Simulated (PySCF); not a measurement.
Molecule: SMILES O=Cc1ccsc1, C5H4OS.

Molfile (atoms numbered from 1):
```
C5H4OS
     RDKit          3D

 11 11  0  0  0  0  0  0  0  0999 V2000
   -2.6741    0.5039    0.5998 O   0  0  0  0  0  0  0  0  0  0  0  0
   -1.8444   -0.2949    0.2419 C   0  0  0  0  0  0  0  0  0  0  0  0
   -0.4138    0.0044    0.0721 C   0  0  0  0  0  0  0  0  0  0  0  0
    0.5757   -0.9399   -0.3404 C   0  0  0  0  0  0  0  0  0  0  0  0
    1.8245   -0.3883   -0.4107 C   0  0  0  0  0  0  0  0  0  0  0  0
    1.7994    1.2777    0.0239 S   0  0  0  0  0  0  0  0  0  0  0  0
    0.1205    1.2548    0.3039 C   0  0  0  0  0  0  0  0  0  0  0  0
   -2.1266   -1.3536    0.0085 H   0  0  0  0  0  0  0  0  0  0  0  0
    0.3608   -1.9844   -0.5730 H   0  0  0  0  0  0  0  0  0  0  0  0
    2.7612   -0.8670   -0.6931 H   0  0  0  0  0  0  0  0  0  0  0  0
   -0.4249    2.1412    0.6258 H   0  0  0  0  0  0  0  0  0  0  0  0
  1  2  2  0
  2  3  1  0
  3  4  1  0
  4  5  2  0
  5  6  1  0
  6  7  1  0
  7  3  2  0
  2  8  1  0
  4  9  1  0
  5 10  1  0
  7 11  1  0
M  END
```

Geometry PBE0-D3(BJ)/def2-SVP throughout; GIAO in PySCF 2.14.0 with density-fitted response routines, gas phase, one conformer, non-relativistic; equivalent atoms averaged; basis pcSseg-1.

**Question.** How do the absolute shieldings σ depend on the functional? (a selection of nuclei; ppm; last column core-seconds on shared hosts with different chips, so compare them loosely)

**Answer.** 
```tsv
functional	kind	C2	C7	C3	C5	C4	S6	H8	H11	H10	core-s
HF	Hartree–Fock	3.6	40.0	49.0	54.2	56.5	320.6	22.21	22.90	24.39	4.7
BP86	GGA	-1.9	44.8	33.8	48.8	48.3	228.8	21.15	23.25	24.20	16
KT2	GGA	12.9	57.4	45.4	61.1	60.2	281.0	21.39	23.23	24.21	16
PBE0	global hybrid	-1.0	44.5	38.4	50.5	50.8	253.8	21.32	23.00	24.06	22
mPW1PW91	global hybrid	-1.8	43.1	37.6	49.3	49.9	249.7	21.40	23.06	24.12	11
B97-2	global hybrid	2.5	46.7	40.9	52.8	53.1	260.3	21.50	23.16	24.22	9.4
BHandHLYP	global hybrid	-3.8	37.8	37.1	46.4	48.7	258.2	21.75	23.02	24.23	9.1
CAM-B3LYP	range-separated hybrid	-7.8	37.0	33.2	43.8	46.0	237.1	21.47	23.05	24.14	13
LC-wPBE	range-separated hybrid	-5.1	40.5	40.0	48.2	50.2	260.5	21.46	22.93	23.98	23
```

**Question.** Which nucleus among those listed moves most, in ppm?

**Answer.** S6 (aromatic ring sulfur): from 228.8 ppm with BP86 to 320.6 ppm with HF. The smallest spread is 0.35 ppm, at H11. Proton shifts span only some 12 ppm, so a few tenths of a ppm matter as much there as several ppm in carbon.
